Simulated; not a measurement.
No+, 101 electrons, occupied as [Rn] 5f14 7s0.5 7p0.5 (fractional occupations, a model configuration).

Calculated with a radial shooting solver on a logarithmic mesh with Libxc functionals: scalar-relativistic Kohn-Sham, RPBE, spin-unpolarised, spherical densities, finite nucleus; Fermi nuclear charge, rms radius 5.9 fm (estimated from 0.836 A^(1/3) + 0.57 fm).

Energy parts (eV):
part                       energy
total                  -994365.98
kinetic                1228830.57
electron-nucleus      -2571734.21
Hartree                 364112.60
exchange-correlation    -15574.94

Orbitals (lengths in bohr, moments of r in powers of bohr):
orbital,occ.,eigenvalue (eV),<r^2>
1s,2,-149950.1,0.0001927
2s,2,-29221.65,0.002837
2p,6,-23263.36,0.002706
3s,2,-7615.329,0.01824
3p,6,-5998.885,0.02052
3d,10,-4815.296,0.01727
4s,2,-2054.130,0.08241
4p,6,-1528.504,0.09937
4d,10,-1077.313,0.1073
4f,14,-626.9359,0.1005
5s,2,-479.7376,0.3329
5p,6,-310.3050,0.4332
5d,10,-154.4818,0.5825
5f,14,-13.7462,1.373
6s,2,-71.6289,1.628
6p,6,-33.5779,2.737
7s,0.5,-10.1904,13.08
7p,0.5,-5.5793,27.43

The highest occupied level is 7p at -5.579 eV. The density falls to 0.001 e/bohr^3 at r = 4.39 bohr. The electron density at the nucleus is 1.638e+07 e/bohr^3 (large components only).

The run behind this took 0.22 s (wall time) on one thread (processor not recorded).
